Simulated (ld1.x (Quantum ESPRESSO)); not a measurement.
**PBE ultrasoft dataset for holmium, fully relativistic all-electron reference.**

```json
{
  "Element": "Ho (Z = 67)",
  "Generator": "ld1.x (Quantum ESPRESSO) 7.5",
  "Type": "ultrasoft",
  "Functional": "PBE",
  "Relativity": "fully relativistic",
  "Frozen core": "[Kr]",
  "Valence charge": "31",
  "Reference configuration": "4d10 4f11 5s2 5p6 5d1 6s1 6p0",
  "Partial waves": "5s (bound): rcut 1.65, rcutus 1.95 bohr; 6s (bound): rcut 1.65, rcutus 1.95 bohr; 5p (bound): rcut 2.45, rcutus 2.65 bohr; 6p (bound, empty): rcut 2.45, rcutus 2.65 bohr; 4d (bound): rcut 0.80, rcutus 1.00 bohr; 5d (bound): rcut 0.80, rcutus 1.00 bohr; 4f (bound): rcut 0.80, rcutus 0.84 bohr; 4f channel at 1.65 Ry: rcut 0.80, rcutus 0.84 bohr",
  "Local potential": "all-electron potential smoothed inside 2.50 bohr (lloc = -1)",
  "Core correction": "Bessel-smoothed model core inside 0.90 bohr",
  "Augmentation charge": "PSQ, inside the norm-conserving radii"
}
```

Open shells are filled in proportion to 2j + 1 (rel_dist='average').

All-electron outer shells of the reference configuration (PBE, scalar-relativistic, ld1.x):

```json
{"shell": "4s", "level (eV)": "-408.99", "outermost node (bohr)": "0.27", "outermost maximum (bohr)": "0.48"}
{"shell": "4p", "level (eV)": "-302.45", "outermost node (bohr)": "0.27", "outermost maximum (bohr)": "0.51"}
{"shell": "4d", "level (eV)": "-158.59", "outermost node (bohr)": "0.25", "outermost maximum (bohr)": "0.52"}
{"shell": "5s", "level (eV)": "-49.72", "outermost node (bohr)": "0.61", "outermost maximum (bohr)": "1.14"}
{"shell": "5p", "level (eV)": "-25.27", "outermost node (bohr)": "0.66", "outermost maximum (bohr)": "1.29"}
{"shell": "6s", "level (eV)": "-3.66", "outermost node (bohr)": "1.55", "outermost maximum (bohr)": "3.47"}
{"shell": "4f", "level (eV)": "-2.56", "outermost node (bohr)": "–", "outermost maximum (bohr)": "0.53"}
{"shell": "6p", "level (eV)": "-1.17", "outermost node (bohr)": "1.91", "outermost maximum (bohr)": "4.99"}
{"shell": "5d", "level (eV)": "-0.84", "outermost node (bohr)": "0.75", "outermost maximum (bohr)": "2.19"}
```

Q: Is the overlap operator S = 1 + Σ q|β⟩⟨β| positive definite (Bessel basis up to 400 Ry)?

A: No: its lowest eigenvalue is -0.175, in the s channel, so the generalised eigenproblem breaks down once the basis is large enough.

Test run stopped at test 1 of 7 (negative rho).

A Bessel basis up to 400 Ry misses an occupied level by 0.10 Ry, so cutoffs and ghosts were not judged. Its overlap operator is not positive definite in a basis up to 400 Ry (lowest eigenvalue s -0.18), so the file is unfit for use: the generalised eigenproblem breaks down once the basis is large enough, and its test numbers describe a broken file.

The calculation behind this took 5.9 s (wall time) on one thread (processor not recorded).
